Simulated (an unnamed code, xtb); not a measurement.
# Relative energy of two isomers of C4H10BNSi

We compare X, `CC#CB(N)C[SiH3]`, a singlet, with Y, `B1C[SiH2]C2(CC2)N1`, a singlet. Both are isolated molecules in the gas phase, relaxed with PBE0-D3(BJ)/def2-SVP; the shapes shown needn't be the lowest conformers.

X (Å):

```xyz
17

C    -3.8556   -0.4849   -1.0597
C    -2.4135   -0.3170   -1.0644
C    -1.2019   -0.1788   -1.0659
C     1.1993   -1.1244   -0.2779
B     0.3304   -0.0427   -1.0286
N     0.9259    1.0739   -1.6276
Si    1.0429   -0.9429    1.5902
H    -4.2177   -0.7617   -0.0570
H    -4.1591   -1.2845   -1.7542
H    -4.3723    0.4388   -1.3642
H     1.9247    1.2301   -1.6313
H     0.3889    1.7999   -2.0822
H     2.2691   -1.0649   -0.5402
H     0.8423   -2.1389   -0.5224
H     1.8855   -1.9581    2.3001
H     1.5025    0.4141    2.0257
H    -0.3731   -1.1230    2.0320
```

Y (Å):

```xyz
17

C    -2.1222   -0.1917   -1.0436
C     0.5613    0.7050   -1.0497
C     1.5429    1.7950   -0.7120
C     1.9498    0.6797   -1.6284
B    -1.1066   -0.7599    0.0405
N     0.1952   -0.2591   -0.0390
Si   -1.0298    0.9559   -2.0592
H    -1.3815   -1.5674    0.9005
H    -2.5756   -1.0056   -1.6331
H    -2.9613    0.3307   -0.5537
H    -0.8332    0.5337   -3.4820
H    -1.4445    2.3943   -2.0616
H     1.9566    1.7948    0.3019
H     1.3814    2.7957   -1.1241
H     2.0797    0.8826   -2.6958
H     2.6395   -0.0743   -1.2347
H     0.9292   -0.5441    0.6011
```

**Question.** Estimate which is lower in electronic energy at CCSD(T)/def2-SVP + ΔMP2/def2-TZVPP, and by roughly how much.

**Answer.** Not settled: CCSD(T)/def2-SVP + ΔMP2/def2-TZVPP gives E(Y) − E(X) = +8.9 kJ/mol, but this leans on the basis-set step: CCSD(T) alone gives −2.9 kJ/mol.

The same difference at several levels:

| level | geometry | E(Y) − E(X) (kJ/mol) | departure from the last row (kJ/mol) | job, with rough time for the two |
| --- | --- | --- | --- | --- |
| GFN2-xTB | GFN2-xTB | −103.2 | −112.1 | optimisation |
| HF/STO-3G | GFN2-xTB | −120.9 | −129.8 | single point, 0.42 s |
| r2SCAN-D4/def2-SVP | GFN2-xTB | −18.8 | −27.7 | single point, 4.6 s |
| PBE0-D3(BJ)/def2-SVP | PBE0-D3(BJ)/def2-SVP | −41.4 | −50.3 | optimisation, 62 s |
| HF/def2-SVP | PBE0-D3(BJ)/def2-SVP | +24.1 | +15.2 | part of the CCSD(T) run |
| MP2/def2-SVP | PBE0-D3(BJ)/def2-SVP | −5.5 | −14.4 | part of the CCSD(T) run |
| CCSD(T)/def2-SVP | PBE0-D3(BJ)/def2-SVP | −2.9 | −11.8 | single point |
| CCSD(T)/def2-SVP + ΔMP2/def2-TZVPP | PBE0-D3(BJ)/def2-SVP | +8.9 |  | single point, 87 s |

As drawn, Y has 1 C–Si, 2 C–C, 1 C–N, 1 B–H, 1 C–H in place of 1 C≡C, 1 C–B, 1 N–H, 1 Si–H. Structure X has no ring, Y a 3-membered ring and a 5-membered ring.

GFN2-xTB, HF/STO-3G, r2SCAN-D4/def2-SVP, PBE0-D3(BJ)/def2-SVP, MP2/def2-SVP, CCSD(T)/def2-SVP put the two in the other order. The largest departure from CCSD(T)/def2-SVP + ΔMP2/def2-TZVPP is that of HF/STO-3G, 129.8 kJ/mol. A small imaginary or near-zero mode remains, so no thermal terms are given. The last row adds to CCSD(T) the change of the MP2 difference between the two basis sets, here +11.8 kJ/mol.

The correlated steps freeze 11 core orbitals. Codes used: unnamed code, xtb 6.7.1; the last row on 4 threads of Arm Neoverse V1 on a shared host.

Wall time of the runs with 17 atoms in the input: unnamed code (10 runs), 0.2 to 42 s each. They ran on 4 threads of Arm Neoverse V1. Each time covers all that its run computed. The machines were shared, so the times are rough. The unnamed code was a development build.
